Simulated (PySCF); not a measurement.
# Electron correlation in Np(66+) (neptunium, charge +66)

[Ar] 3d9, 2D determinant. Computed with PySCF 2.14 in an uncontracted even-tempered set (17 s from 20 bohr⁻², ratio 2.5; 13 p from 26 bohr⁻², ratio 2.5; 7 d from 26 bohr⁻², ratio 2.5; 4 f from 100 bohr⁻², ratio 2.7; 3 g from 150 bohr⁻², ratio 2.7), with scalar relativity by spin-free X2C-1e. Frozen: [Ne]; 17 electrons correlated; the 27 highest virtual orbitals of each spin left out.

```json
{"level": "CCSD", "correlation energy (mhartree)": "-737.75"}
{"level": "(T)", "correlation energy (mhartree)": "-0.29"}
{"level": "CCSD(T)", "correlation energy (mhartree)": "-738.04"}
```

Diagnostics: T1 = 7.1e-05, D1 = 0.0001, largest double amplitude 0.003.

Spin-orbit coupling, absent here, splits the open shell strongly.

Cost of the coupled-cluster step: 300 s of wall time on 1 thread of Neoverse-V1 (shared host), for 17 correlated electrons.

At this charge the one-electron X2C treatment keeps the bare 1/r₁₂, with no two-electron picture change or Breit term. The effect here is smaller than on the frozen 1s shell; and a scalar Hamiltonian misses the large spin-orbit splitting of the p shells.
